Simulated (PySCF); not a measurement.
# Working out the excitation energy of Po+

Po+ [Xe] 4f14 5d10 6s2 6p3 (4S) → Po+ [Xe] 4f14 5d10 6s1 6p3 6d1 (6D). Calculation: PySCF 2.14, in aug-cc-pVTZ-PP with ECP60MDF (6s5p4d2f, 55 functions); a scalar-relativistic core potential. Frozen: 5s2 5p6 5d10. Energies in hartree (1 hartree = 27.21139 eV):

```
            part  Po+ (lower)  Po+ (upper)
             UHF  -236.459133  -235.799176
CCSD correlation    -0.061213    -0.025670
             (T)    -0.001495    -0.000301
```

What does Hartree-Fock give?

(-235.799176) − (-236.459133) = 0.659957 hartree = 17.958 eV.

What do CCSD and CCSD(T) give?

The CCSD correlation energies differ by 0.035543 hartree = 0.967 eV and the triples by 0.001194 hartree = 0.032 eV, so CCSD gives 18.925 eV and CCSD(T) 18.957 eV.
